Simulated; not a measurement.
Tc2+, 41 electrons, occupied as [Kr] 4d5. All-electron calculation, Dirac Kohn-Sham, LDA (Slater exchange, Perdew-Wang correlation), spin-unpolarised, spherical densities, point nucleus; open shells are shared between the two j in proportion to 2j + 1. Program: a radial shooting solver on a logarithmic mesh with Libxc functionals.

Spin-orbit splittings of the eigenvalues, e(l+1/2) - e(l-1/2), with zeta = 2 splitting/(2l+1) and mean radii in bohr:

shell  occ.  splitting (eV)  zeta (eV)  <r> j=l-1/2  <r> j=l+1/2
2p        6           118.1      78.71       0.1272       0.1318
3p        6           19.76      13.17       0.4096       0.4202
3d       10           3.802      1.521       0.3973       0.4008
4p        6           2.997      1.998        1.150        1.180
4d        5          0.3107     0.1243        1.612        1.627

The calculation behind this needed 0.15 s on one thread (processor not recorded).
